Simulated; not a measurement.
Fm86+, 14 electrons, occupied as [Ne] 3s2 3p2 (the NIST ground configuration). Method: scalar-relativistic Kohn-Sham, PBE, spin-unpolarised, spherical densities, point nucleus; computed with a radial shooting solver on a logarithmic mesh with Libxc functionals.

Radial electron density D(r) = 4 pi r^2 rho(r):

r (bohr)   D(r) (e/bohr)
0.0008561          29.42
0.0009499          33.26
0.001054           37.51
0.001179           42.59
0.001308           47.79
0.001452           53.47
0.001611           59.62
0.001802           66.77
0.001999           73.86
0.002218           81.34
0.002481           89.74
0.002753           97.76
0.003055           105.8
0.003417           114.4
0.003791           122.0
0.004207           129.1
0.004705           135.8
0.005221           140.9
0.005793           144.6
0.006479           146.9
0.00719            147.2
0.007978           145.8
0.008923           142.4
0.009901           137.9
0.01099            132.7
0.01229            126.9
0.01363            122.3
0.01513            119.4
0.01679            119.1
0.01878            122.3
0.02083            128.8
0.02312            138.2
0.02586            150.3
0.02869            161.5
0.03184            170.3
0.03561            174.7
0.03951            172.0
0.04384            162.1
0.04904            144.1
0.05441            122.7
0.06038            100.2
0.06753            78.49
0.07494            63.46
0.08315            54.32
0.093              49.89
0.1032             48.22
0.1145             46.10
0.1281             41.16
0.1421             33.81
0.1577             24.96
0.175              16.34
0.1957             8.946
0.2172             4.408
0.241              1.859
0.2695            0.6062
0.2991            0.1764
0.3318           0.04180
0.3712          0.006888
0.4118         0.0009967

D(r) has 2 maxima, at r = 0.00696, 0.0362 bohr, and minima at 0.0161 bohr, inside which lie 1.90 electrons.

The calculation behind this took 0.06 s of wall time on one thread (processor not recorded).
